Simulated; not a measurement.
Consider the formal exchange of groups at a C–O bond: `OC(Cl)Cl` + `[CH3][AlH2]` → `[AlH2][CH2]C(Cl)Cl` + H₂O.

Program: an electronic-structure code. Geometries: PBE0-D4/def2-TZVP. ΔE: electronic, gas phase. CCSD(T)/CBS adds triple-zeta CCSD(T) − MP2 to the extrapolated MP2 energy (def2 sets, frozen cores). This one scheme is used for every species. DFT in def2-TZVPP. B3LYP here is the variant with VWN-RPA as its local correlation; programs differ in this. Each species was taken in one conformer, which may not be the lowest. Close contacts that the SMILES don't draw, and that count in the energies: Cl···Al 2.53 Å in `[AlH2][CH2]C(Cl)Cl`.

`OC(Cl)Cl`:

Cartesian coordinates in Å:
```
O -0.163 0.574 -0.992
C -0.110 0.127 0.280
Cl 1.569 -0.059 0.870
Cl -0.967 -1.430 0.492
H 0.268 -0.062 -1.576
H -0.597 0.850 0.926
```

`[CH3][AlH2]`:

Z-matrix (Å, degrees):
```
C
Al 1 1.950
H 1 1.093 2 112.5
H 1 1.093 2 112.6 3 123.1
H 1 1.097 2 109.5 3 -118.4
H 2 1.590 1 120.6 3 29.8
H 2 1.590 1 120.6 3 -151.5
```

`[AlH2][CH2]C(Cl)Cl`:

Cartesian coordinates in Å:
```
Al 0.713 -0.355 1.360
C 0.461 -0.378 -0.626
C -0.686 0.564 -0.730
Cl -1.786 0.362 -2.100
Cl -1.660 0.367 0.840
H 1.322 0.966 1.997
H 0.610 -1.713 2.170
H 1.277 -0.045 -1.270
H 0.152 -1.380 -0.935
H -0.402 1.613 -0.706
```

H₂O:

```xyz
3

O    -0.022    0.385    0.051
H    -0.311   -0.301    0.656
H     0.334   -0.084   -0.707
```

```
             level  ΔE (kJ/mol)  difference from CCSD(T)/CBS
            PBE-D4        -42.8                         10.2
          B3LYP-D4        -38.0                         15.0
           ωB97M-V        -43.7                          9.3
            B2PLYP        -36.9                         16.1
            r2SCAN        -39.8                         13.2
SCS-MP2/def2-TZVPP        -48.3                          4.7
   CCSD/def2-TZVPP        -44.6                          8.4
CCSD(T)/def2-TZVPP        -48.6                          4.4
SCS-MP2/def2-QZVPP        -51.0                          2.0
      HF/CBS(def2)        -20.6                         32.4
       CCSD(T)/CBS        -53.0                            0
```

Largest T1 diagnostic among the species: 0.010.

In def2-TZVPP, CCSD(T) changes the Hartree–Fock value by −28.6 kJ/mol (the triples alone add −4.0 kJ/mol) and MP2 changes it by −36.3 kJ/mol. From PBE to PBE0 (25 % exact exchange), in def2-TZVPP and without D4, ΔE moves by −3.1 kJ/mol.

CCSD(T)/CBS has its own doubt, a few kJ/mol and more with outer-core shells, so smaller differences from it don't rank the levels.

Wall-clock times of runs on species here (3 to 10 atoms): PBE-D4/def2-TZVPP single point (4 runs), 0.25 to 3 s each on 2 to 4 threads; B3LYP-D4/def2-TZVPP single point (4 runs), 0.25 to 6.5 s each on 2 to 4 threads; wB97M-V/def2-TZVPP single point (4 runs), 0.55 to 15 s each on 2 to 4 threads; PBE0-D4/def2-TZVP relaxation (4 runs), 0.8 to 40 s each on 2 to 4 threads; CCSD(T)/def2-TZVPP single point (4 runs), 0.3 s to 2.5 min each on 2 to 4 threads; CCSD(T)/def2-QZVPP single point (2 runs), 1.4 s to 6.2 min each on 2 threads. They ran on Arm Neoverse V1 or Arm Neoverse V2 (where recorded). Some hosts were shared, and the program was a development build.
